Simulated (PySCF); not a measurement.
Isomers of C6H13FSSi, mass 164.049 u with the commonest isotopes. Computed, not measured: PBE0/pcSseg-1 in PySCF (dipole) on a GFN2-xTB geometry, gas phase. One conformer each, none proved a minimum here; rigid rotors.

Task: Order these by rotational constant C, largest first.
A. `[CH3:1][S:2]/[C:3](=[CH:4]\[CH:5]([CH3:6])[CH3:7])[SiH2:8][F:9]` with C1–S2–C3–C4 158°, C3–C4–C5–C6 99°, S2–C3–Si8–F9 -172°
B. `[CH3:1][CH2:2][CH2:3]/[CH:4]=[C:5](\[SiH2:6][F:7])[S:8][CH3:9]` with C1–C2–C3–C4 -179°, C2–C3–C4–C5 -114°, C4–C5–Si6–F7 -53°, C4–C5–S8–C9 -3°
C. `[CH2:1]=[CH:2][Si@@H:3]([F:4])[C:5]([CH3:6])([CH3:7])[CH2:8][SH:9]` with C1–C2–Si3–F4 -13°, C2–Si3–C5–C6 59°, Si3–C5–C8–S9 179°, C5–C8–S9–H 75°
D. `[CH3:1][CH:2]([CH3:3])[S:4][C@@H:5]1[CH2:6][Si@H:7]1[CH2:8][F:9]` with C1–C2–S4–C5 165°, C2–S4–C5–C6 -67°, C6–Si7–C8–F9 -103°
E. `[CH3:1][S:2]/[CH:3]=[C:4](\[CH3:5])[CH2:6][SiH2:7][CH2:8][F:9]` with C1–S2–C3–C4 169°, C3–C4–C6–Si7 94°, C4–C6–Si7–C8 -52°, C6–Si7–C8–F9 -58°

Result: C (642.1 MHz), A (547.7 MHz), E (517.1 MHz), B (482.4 MHz), D (413.1 MHz).

Task: Order these by dipole moment, smallest first.
A. `[CH3:1][S:2]/[C:3](=[CH:4]\[CH:5]([CH3:6])[CH3:7])[SiH2:8][F:9]` with C1–S2–C3–C4 158°, C3–C4–C5–C6 99°, S2–C3–Si8–F9 -172°
B. `[CH3:1][CH:2]([CH3:3])[S:4][C@@H:5]1[CH2:6][Si@H:7]1[CH2:8][F:9]` with C1–C2–S4–C5 165°, C2–S4–C5–C6 -67°, C6–Si7–C8–F9 -103°
C. `[CH3:1][CH2:2][CH2:3]/[CH:4]=[C:5](\[SiH2:6][F:7])[S:8][CH3:9]` with C1–C2–C3–C4 -179°, C2–C3–C4–C5 -114°, C4–C5–Si6–F7 -53°, C4–C5–S8–C9 -3°
D. `[CH2:1]=[CH:2][Si@@H:3]([F:4])[C:5]([CH3:6])([CH3:7])[CH2:8][SH:9]` with C1–C2–Si3–F4 -13°, C2–Si3–C5–C6 59°, Si3–C5–C8–S9 179°, C5–C8–S9–H 75°
E. `[CH3:1][S:2]/[CH:3]=[C:4](\[CH3:5])[CH2:6][SiH2:7][CH2:8][F:9]` with C1–S2–C3–C4 169°, C3–C4–C6–Si7 94°, C4–C6–Si7–C8 -52°, C6–Si7–C8–F9 -58°

Result: E (0.75 D), D (1.39 D), A (1.65 D), B (2.01 D), C (2.68 D).

Task: Order these by rotational constant B, smallest first.
A. `[CH3:1][CH2:2][CH2:3]/[CH:4]=[C:5](\[SiH2:6][F:7])[S:8][CH3:9]` with C1–C2–C3–C4 -179°, C2–C3–C4–C5 -114°, C4–C5–Si6–F7 -53°, C4–C5–S8–C9 -3°
B. `[CH3:1][S:2]/[CH:3]=[C:4](\[CH3:5])[CH2:6][SiH2:7][CH2:8][F:9]` with C1–S2–C3–C4 169°, C3–C4–C6–Si7 94°, C4–C6–Si7–C8 -52°, C6–Si7–C8–F9 -58°
C. `[CH3:1][S:2]/[C:3](=[CH:4]\[CH:5]([CH3:6])[CH3:7])[SiH2:8][F:9]` with C1–S2–C3–C4 158°, C3–C4–C5–C6 99°, S2–C3–Si8–F9 -172°
D. `[CH3:1][CH:2]([CH3:3])[S:4][C@@H:5]1[CH2:6][Si@H:7]1[CH2:8][F:9]` with C1–C2–S4–C5 165°, C2–S4–C5–C6 -67°, C6–Si7–C8–F9 -103°

Result: D (423.8 MHz), B (681.8 MHz), A (706.4 MHz), C (789.6 MHz).

```
                 SMILES  point group  Ia (u·Å²)  Ib (u·Å²)  Ic (u·Å²)      κ  μa (D)  μb (D)  μc (D)
    CCC/C=C(\[SiH2]F)SC           C1     409.74     715.41    1047.65  -0.40    0.38    2.59    0.58
CC(C)S[C@@H]1C[Si@H]1CF           C1     140.75    1192.61    1223.28  -0.99    1.05    1.71    0.09
    CS/C=C(\C)C[SiH2]CF           C1     334.47     741.25     977.40  -0.67    0.61    0.10    0.44
 C=C[Si@@H](F)C(C)(C)CS           C1     309.55     721.55     787.13  -0.88    0.88    0.25    1.05
  CS/C(=C\C(C)C)[SiH2]F           C1     401.97     640.03     922.70  -0.32    0.62    1.43    0.54
```

Run times: 5 timed runs behind this (PBE0/pcSseg-1 NMR shielding; inputs of 22 atoms) took 72 s to 2.3 min of wall time each (median 1.7 min), on one thread of various Arm Neoverse and Intel Xeon processors. The hosts were shared, so the times are rough.
